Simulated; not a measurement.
Harmonic frequencies (cm⁻¹) at PBE0-D4/def2-TZVP from the program: 37, 65, 197, 268, 413, 527, 532, 619, 773, 826, 892, 924, 1011, 1088, 1203, 1288, 1418, 1451, 1515, 2260, 2275, 3062, 3116, 3629.

Each molecule was computed in one conformer, which needn't be the lowest.

Problem. Which molecule is it?
A. `C[Si](N)(F)Cl`
B. `CB([SiH3])S`
C. `FCN[SiH2]Cl`
D. `[NH2][Al]1[NH][SiH2]1`

Solution. C.

Wall-clock times of runs on species here: PBE0-D4/def2-TZVP vibrational analysis (4 runs), 76 s to 3.4 min each. They ran on 2 to 4 threads of AMD EPYC 7R32 or Arm Neoverse V1 (where recorded). Some shared hosts; development build.
